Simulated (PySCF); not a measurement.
PySCF was given this input:
```python
from pyscf import gto, scf
from pyscf.prop import polarizability

mol = gto.Mole()
mol.atom = '''
    C     2.84649063   -0.82232924   -0.64620868
    C     2.01711136   -0.39227195    0.28475137
    C     1.06893364    0.75791433    0.10289704
    Si   -0.72515711    0.19672888    0.06300029
    F    -1.77215019    1.38798786   -0.02711462
    F    -1.09029800   -0.74691877   -1.15846641
    F    -1.17660924   -0.62745858    1.34193694
    H     2.89842020   -0.35972007   -1.61817609
    H     3.50952697   -1.65248011   -0.47668950
    H     1.97752699   -0.87500628    1.25147955
    H     1.31514060    1.28656629   -0.82025629
    H     1.20788766    1.46406256    0.92579670
'''
mol.basis = '6-31g'
mol.verbose = 4
mol.build()

mf = scf.RHF(mol)
mf.kernel()
alpha = mf.Polarizability().polarizability()[2, 2]
print('alpha_zz =', alpha)
```

Question: What does this run give for the number of basis functions, HOMO-LUMO gap, total energy, Mulliken (on the basis functions themselves) charges in atom order, HOMO energy, nuclear repulsion energy?

Answer: 
```yaml
number_of_basis_functions: 77
HOMO-LUMO gap: 14.34 eV
total_energy: -703.7382 Eh
Mulliken (on the basis functions themselves) charges in atom order: C1 -0.34, C2 -0.12, C3 -0.85, Si4 1.97, F5 -0.57, F6 -0.57, F7 -0.58, H8 0.17, H9 0.18, H10 0.21, H11 0.24, H12 0.24
HOMO energy: -10.58 eV
nuclear_repulsion_energy: 395.0513 Eh
```
